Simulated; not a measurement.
Frontier orbitals of C4H6O2Sn (`[CH3][Sn-]1[O]C=CC=[O+]1`).

Charge 0, multiplicity 1. Correlated methods include outer-core shells of Sn, which these sets cover unevenly. Sn takes the def2 core potential. The geometry is a stationary point of PBE0-D4/def2-TZVP. Basis def2-TZVPP.

Orbital energies of one run (eV). Highest occupied ones, from the top: -4.94, -6.20, -6.51, -7.19, -8.87, -9.06, -9.18, -9.61, -10.44, -10.77, -11.06, -12.02, -12.68, -14.20. Empty: -2.66, -1.33, -0.71, 0.46, 0.68, 0.95.

**Question.** Which functional gave them?
A. BLYP
B. ωB97X-V
C. B3LYP
D. LC-ωPBE

**Answer.** A. HOMO energies: BLYP -4.94, B3LYP -5.88, LC-ωPBE -8.48, ωB97X-V -8.18 eV.

B3LYP here is the variant with VWN-RPA as its local correlation; programs differ in this. LC-ωPBE has ω = 0.4 bohr⁻¹.

Wall times of runs on this molecule (13 atoms): LC-wPBE/def2-TZVPP single point, 4.9 s; PBE0-D4/def2-TZVP vibrational analysis, 6.7 min. They ran on 4 threads of Arm Neoverse V2. The hosts were shared, and the program was a development build.
